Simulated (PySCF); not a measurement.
# SiGe2H7Cl

The system: SiGe2H7Cl, a small molecule; neutral, singlet. The structure, one conformer, was relaxed in the gas phase by PBE0-D3(BJ)/def2-SVP. No frequency run checks that it is a minimum.

SMILES: [SiH3][GeH]([Cl])[GeH3]

```xyz
11

Ge    0.030    0.829   -0.316
Si    2.020   -0.459   -0.080
Ge   -2.038   -0.351    0.150
Cl    0.194    2.370    1.232
H    -0.040    1.584   -1.659
H     3.213    0.418   -0.267
H     2.039   -1.559   -1.093
H     2.031   -1.048    1.292
H    -2.245   -1.470   -0.889
H    -1.953   -0.972    1.553
H    -3.220    0.630    0.088
```
Atoms count from 1 in this order.

Shieldings: GIAO PBE0/pcSseg-2. Shifts are against computed references at the same level: H TMS (σ 31.24 ppm), Si TMS (σ 341.3 ppm). Core levels by delta-SCF with SCAN, pcX-2 on the ionised atom and pcseg-1 elsewhere, spin-free X2C (2p3/2 is the spin-free 2p value less a third of a first-order spin-orbit splitting); from the vacuum level, for chosen atoms.

Q: Give the shieldings and core levels atom by atom.

A: 
```json
{"atoms": "Ge1", "bonded to": "1 Cl + 1 Ge + 1 Si + 1 H", "σ (ppm)": "1392.6", "δ (ppm)": "-", "core level (eV)": "-"}
{"atoms": "Si2", "bonded to": "1 Ge + 3 H", "σ (ppm)": "434.6", "δ (ppm)": "-93.3", "core level (eV)": "2p3/2 106.81"}
{"atoms": "Ge3", "bonded to": "1 Ge + 3 H", "σ (ppm)": "1638.3", "δ (ppm)": "-", "core level (eV)": "-"}
{"atoms": "Cl4", "bonded to": "1 Ge", "σ (ppm)": "1033.1", "δ (ppm)": "-", "core level (eV)": "2p3/2 205.11"}
{"atoms": "H5", "bonded to": "1 Ge", "σ (ppm)": "25.60", "δ (ppm)": "5.64", "core level (eV)": "-"}
{"atoms": "H6 H7 H8", "bonded to": "1 Si", "σ (ppm)": "27.37", "δ (ppm)": "3.88", "core level (eV)": "-"}
{"atoms": "H9 H10 H11", "bonded to": "1 Ge", "σ (ppm)": "27.38", "δ (ppm)": "3.86", "core level (eV)": "-"}
```

Values are those of this one static structure, with the three H of a rotating XH3 group averaged; atoms that internal rotation interchanges would show their mean in an NMR spectrum.

Q: By CAM-B3LYP/def2-SVPD (TDDFT singlets, Tamm-Dancoff triplets, ionisation by delta-SCF), where does absorption start, and what does vertical ionisation take?

A: The lowest singlet lies at 5.66 eV (f 0.004), the strongest of the first 6 at 6.67 eV (f 0.518), the lowest triplet at 5.16 eV; vertical ionisation takes 9.68 eV.

Shieldings and excitations lack spin-orbit coupling, which matters at and next to atoms heavier than Zn.

The 3 runs behind this took 4.3 min in all, one thread each of Arm Neoverse V1 on a shared host, launched as `OMP_NUM_THREADS=1 python cluster_run.py task.json out`.
